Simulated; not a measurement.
Reactions of diethylzinc (DEZ).

Isolated molecules relaxed with PBE0-D4/def2-TZVP; ΔE leaves out vibrations. CCSD(T)/CBS adds triple-zeta CCSD(T) − MP2 to the extrapolated MP2 energy (def2 sets, frozen cores). This one scheme is used for every species, atoms too. DFT in def2-TZVPP. B3LYP here is the variant with VWN-RPA as its local correlation; programs differ in this. No spin–orbit coupling; open shells (•) take unrestricted orbitals. Spin–orbit coupling would lower the free atoms: a little for C. Elements past krypton have def2 core potentials. For Sb, Zr outer-core shells are correlated without core-valence functions, so the limit isn't a true one: a few kJ/mol of doubt a bond, and 10 to 20 or more in all where bonds break to atoms. Scalar relativity is left out up to krypton. Each species was taken in one conformer, which may not be the lowest.

```json
{"reaction": "`C[CH2][Zn][CH2]C` + `[NH2][ZnH]` → `C[NH][ZnH]` + `C[CH2][Zn][CH3]`", "CCSD(T)/CBS(def2) (eV)": "0.30"}
{"reaction": "`C[CH2][Zn][CH2]C` → 4 C• + 10 H• + Zn (atom)", "CCSD(T)/CBS(def2) (eV)": "55.81"}
{"reaction": "`C[CH2][Zn][CH2]C` + `[NH2][SbH2]` → `[CH3][SbH][NH2]` + `C[CH2][Zn][CH3]`", "CCSD(T)/CBS(def2) (eV)": "-0.54"}
{"reaction": "`C[CH2][Zn][CH2]C` + `O=CO` → `CCOC=O` + `C[CH2][ZnH]`", "CCSD(T)/CBS(def2) (eV)": "0.42"}
{"reaction": "`C[CH2][Zn][CH2]C` + NH₃ → `CCN` + `C[CH2][ZnH]`", "CCSD(T)/CBS(def2) (eV)": "0.50"}
{"reaction": "`C[CH2][Zn][CH2]C` → `C[CH2][ZnH]` + `C=C`", "CCSD(T)/CBS(def2) (eV)": "?"}
{"reaction": "`C[CH2][Zn][CH2]C` + NH₃ → `C[CH2][Zn][NH2]` + `CC`", "CCSD(T)/CBS(def2) (eV)": "-0.54"}
{"reaction": "`C[CH2][Zn][CH2]C` + `CO[SiH3]` → `CCCO[SiH3]` + `C[CH2][ZnH]`", "CCSD(T)/CBS(def2) (eV)": "?"}
{"reaction": "`C[CH2][Zn][CH2]C` + HCl → `C[CH2][Zn][Cl]` + `CC`", "CCSD(T)/CBS(def2) (eV)": "?"}
{"reaction": "`C[CH2][Zn][CH2]C` + `CC[O][Zr]([OH])([OH])[O]CC` → `CC[O][Zr]([OH])([O]CC)[O]CC` + `C[CH2][ZnH]`", "CCSD(T)/CBS(def2) (eV)": "0.46"}
```

Fill in the missing values. (Estimate.)

The program gave: `C[CH2][Zn][CH2]C` → `C[CH2][ZnH]` + `C=C`: +1.22 eV; `C[CH2][Zn][CH2]C` + `CO[SiH3]` → `CCCO[SiH3]` + `C[CH2][ZnH]`: -0.03 eV; `C[CH2][Zn][CH2]C` + HCl → `C[CH2][Zn][Cl]` + `CC`: -1.91 eV.

Largest T1 diagnostic: 0.017, for Zn (atom).

Wall-clock times of runs on species here (2 to 27 atoms): PBE0-D4/def2-TZVPP single point (20 runs), 0.2 to 14 s each on 2 to 11 threads, plus one NVIDIA H100 GPU for 3 of the runs; PBE0-D4/def2-TZVP relaxation (20 runs), 0.65 s to 4.4 min each on 2 to 11 threads, plus one NVIDIA H100 GPU for 4 of the runs; CCSD(T)/def2-TZVPP single point (13 runs), 0.25 s to 12 min each on 2 to 11 threads, plus one NVIDIA H100 GPU for 2 of the runs; PBE0-D4/def2-TZVP vibrational analysis (16 runs), 1.5 s to 2.7 min each on 2 to 4 threads, plus one NVIDIA H100 GPU for 2 of the runs. They ran on various AMD EPYC, Arm Neoverse and Intel Xeon processors (where recorded). Some hosts and some GPUs were shared with other jobs. The program was a development build.
